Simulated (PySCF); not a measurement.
Species: C5H2F3N3.
SMILES: `FC(F)(F)C#Cc1ncn[nH]1`

Closed-shell single points with PySCF (density fitting; grid level 2 and gas phase unless stated) on one GFN2-xTB geometry.

Question: Rank these settings by the number of (spherical) basis functions, lowest first.
A. HCTH407/IGLO-II, fitting basis def2-universal-jkfit
B. PBE0/def2-SVP, grid level 1, energy threshold 1e-11 Eh
C. PW91/pcSseg-0

Answer: C (103), B (164), A (254).

Question: Rank these settings by the HOMO energy, lowest first.
A. PBE0/def2-SVP, grid level 1, energy threshold 1e-11 Eh
B. HCTH407/IGLO-II, fitting basis def2-universal-jkfit
C. PW91/pcSseg-0

Answer: A (-8.01 eV), B (-7.10 eV), C (-6.87 eV).

All figures of these runs:

| settings | basis functions | SCF cycles | E (Eh) | HOMO (eV) | LUMO (eV) | dipole (D) |
| --- | --- | --- | --- | --- | --- | --- |
| HCTH407/IGLO-II, fitting basis def2-universal-jkfit | 254 | 13 | -655.4576 | -7.10 | -2.86 | 2.50 |
| PW91/pcSseg-0 | 103 | 16 | -653.7543 | -6.87 | -2.95 | 2.48 |
| PBE0/def2-SVP, grid level 1, energy threshold 1e-11 Eh | 164 | 14 | -654.2676 | -8.01 | -1.85 | 2.48 |

Cycle counts include a coarse-grid stage where the run had one.

Wall time of the runs with 13 atoms in the input: PW91/pcSseg-0 NMR shielding, 15 s; PBE0/def2-SVP NMR shielding, 16 s; HCTH407/IGLO-II NMR shielding, 46 s. They ran on one thread of Arm Neoverse V1. Each time covers all that its run computed. The hosts were shared with other jobs, which can slow a run.
